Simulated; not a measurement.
Species: Np II. Configuration: [Rn] 5f4 7s2 (not the ground configuration).

All-electron calculation, Dirac Kohn-Sham, BLYP, spin-unpolarised, spherical densities, finite nucleus; open shells are shared between the two j in proportion to 2j + 1; Fermi nuclear charge, rms radius 5.7436 fm. Program: a radial shooting solver on a logarithmic mesh with Libxc functionals.

Energy parts (eV):
part                       energy
total                  -785351.03
kinetic                 966009.36
electron-nucleus      -2029784.23
Hartree                 291734.67
exchange-correlation    -13310.83

Orbitals (lengths in bohr, moments of r in powers of bohr; r(90%) holds 90 % of the orbital's charge):
orbital     occ.  eigenvalue (eV)       <r^4>      <r>  r(90%)  small-component weight
1s1/2          2        -118752.1   1.853e-07  0.01344  0.0249                1.30e-01
2s1/2          2        -22278.49  0.00002500  0.05562  0.0881                3.08e-02
2p1/2          2        -21515.40  0.00001422  0.04494  0.0762                3.10e-02
2p3/2          4        -17475.83  0.00002734  0.05530  0.0899                2.61e-02
3s1/2          2        -5649.966   0.0008884   0.1448   0.214                1.06e-02
3p1/2          2        -5297.270   0.0007505   0.1359   0.206                1.06e-02
3p3/2          4        -4363.935    0.001208   0.1545   0.232                9.13e-03
3d3/2          4        -3798.233   0.0007625   0.1332   0.207                9.02e-03
3d5/2          6        -3609.919   0.0008734   0.1387   0.214                8.66e-03
4s1/2          2        -1454.760     0.01794   0.3146   0.451                3.86e-03
4p1/2          2        -1294.253     0.01819   0.3126   0.453                3.77e-03
4p3/2          4        -1049.576     0.02802   0.3494   0.505                3.21e-03
4d3/2          4        -792.1155     0.02923   0.3456   0.512                3.00e-03
4d5/2          6        -747.2506     0.03291   0.3566   0.527                2.86e-03
4f5/2          6        -408.6936     0.03450   0.3448   0.534                2.52e-03
4f7/2          8        -396.8922     0.03654   0.3502   0.542                2.47e-03
5s1/2          2        -331.1098      0.3200   0.6537   0.923                1.26e-03
5p1/2          2        -268.0793      0.3823   0.6789   0.966                1.16e-03
5p3/2          4        -209.3180      0.5946   0.7581    1.08                9.67e-04
5d3/2          4        -116.5639       1.001   0.8467    1.23                7.72e-04
5d5/2          6        -107.8214       1.143   0.8747    1.27                7.29e-04
5f5/2    1.71429         -11.8972       12.01    1.370    2.22                3.30e-04
5f7/2    2.28571         -10.9199       13.98    1.412    2.30                3.15e-04
6s1/2          2         -56.8988       7.651    1.438    2.04                3.07e-04
6p1/2          2         -38.4926       12.39    1.604    2.31                2.46e-04
6p3/2          4         -28.7949       21.78    1.841    2.66                1.87e-04
7s1/2          2          -9.9727       321.8    3.640    5.23                4.78e-05

The highest occupied level is 7s1/2 at -9.973 eV. The electron density at the nucleus is 6.758e+06 e/bohr^3.

Timing: the calculation behind this took 0.26 s of wall time on one thread (processor not recorded).
